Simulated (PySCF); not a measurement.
CrO3, triplet, at a GFN2-xTB geometry (such geometries of metal compounds can be far from the true shape) (the multiplicity is a formal guess).

Input for PySCF:
```python
from pyscf import gto, scf, dft

mol = gto.Mole()
mol.atom = '''
    Cr   -0.000000    0.000000   -0.000000
    O    -1.069041   -1.123452   -0.134717
    O    -0.063695    1.250024   -0.925485
    O     1.132736   -0.126573    1.060202
'''
mol.basis = 'sto-3g'
mol.charge = 0
mol.spin = 2
mol.verbose = 4
mol.build()

mf = dft.UKS(mol)
mf.xc = 'm06'
mf.kernel()
mf.analyze()
```

Task: What does this run give for the <S^2>, HOMO energy, number of basis functions, nuclear repulsion energy, total energy, dipole moment?

Result: 
- <S^2> = 2.012
- HOMO energy = -4.32 eV
- number of basis functions = 33
- nuclear repulsion energy = 233.4934 Eh
- total energy = -1255.9110 Eh
- dipole moment = 0.00 D

These values belong to the state on which the SCF converged, which isn't shown to be the lowest.

Task: Roughly what does it cost on one core?

Result: about 10 core-seconds (a rough figure).
